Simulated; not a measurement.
C3H10GaN (`C[NH][Ga]([CH3])[CH3]`), one more setting.

```yaml
crystal:
  periodic: [false, false, false]
  atoms:
    - {symbol: C, position_ang: [-1.229541, 0.438284, 1.980849]}
    - {symbol: N, position_ang: [-0.225225, -0.431617, 1.251647]}
    - {symbol: Ga, position_ang: [0.390271, -0.212383, -0.436413]}
    - {symbol: C, position_ang: [1.738386, -1.431129, -1.035438]}
    - {symbol: C, position_ang: [-0.483184, 1.330281, -1.385090]}
    - {symbol: H, position_ang: [-2.069211, -0.195824, 2.308910]}
    - {symbol: H, position_ang: [-0.760952, 0.855951, 2.853694]}
    - {symbol: H, position_ang: [-1.616225, 1.201911, 1.339311]}
    - {symbol: H, position_ang: [0.159176, -1.165392, 1.822986]}
    - {symbol: H, position_ang: [2.618676, -0.923238, -1.348473]}
    - {symbol: H, position_ang: [1.362106, -2.044862, -1.857272]}
    - {symbol: H, position_ang: [1.958621, -2.184652, -0.272943]}
    - {symbol: H, position_ang: [-0.175905, 2.234047, -0.980528]}
    - {symbol: H, position_ang: [0.037621, 1.397457, -2.495728]}
    - {symbol: H, position_ang: [-1.542508, 1.167840, -1.513045]}
basis:
  gaussian: {orbitals: def2-TZVPP}
total_charge: 1
magnetization: {spin_polarized: false, initial_magnetization: 1}
hamiltonian: {xc: {name: rPW86-PBE}, dispersion: rvv10}
```

```sh
$ dft run in.yaml --threads 2 --pin off --events-out ev --progress --plain --max-ram 32768MiB --backend cuda --devices 0, --max-vram 18GiB
```

It prints (some lines left out):

```
Functional definition: rPW86-PBE+rVV10
1653 factors; their error is unknown
mean field evaluation 1: about -57122.5355 eV, gradient 1.4e2 eV
mean field evaluation 2: about -56998.5903 eV, gradient 2.2e2 eV
mean field evaluation 4: about -57157.9470 eV, gradient 4.0e1 eV
mean field evaluation 8: about -57161.3870 eV, gradient 1.3e1 eV
mean field evaluation 16: about -57161.7845 eV, gradient 7.8e0 eV
mean field evaluation 32: about -57161.7764 eV, gradient 5.4e0 eV
mean field evaluation 64: about -57095.6776 eV, gradient 1.2e2 eV
mean field evaluation 96: about -57161.1477 eV, gradient 5.1e0 eV
mean field -57161.96759675 eV, -2100.6635634074 hartree, gradient 7.3e-6 eV, S^2 0.750000; 10 other end points of the search recorded, 0 dependent functions left out
reference -57161.96772559 eV, -2100.6635681420 hartree; 33, 32 occupied and 279, 280 virtual orbitals, 1653 factors
Total energy: -57161.96772559 eV, -2100.6635681420 hartree
```

It took 11 s on 2 threads of an AMD EPYC 7R13 on a shared host and a share of an NVIDIA H100 80 GB, with 1 GiB of host memory at the peak.
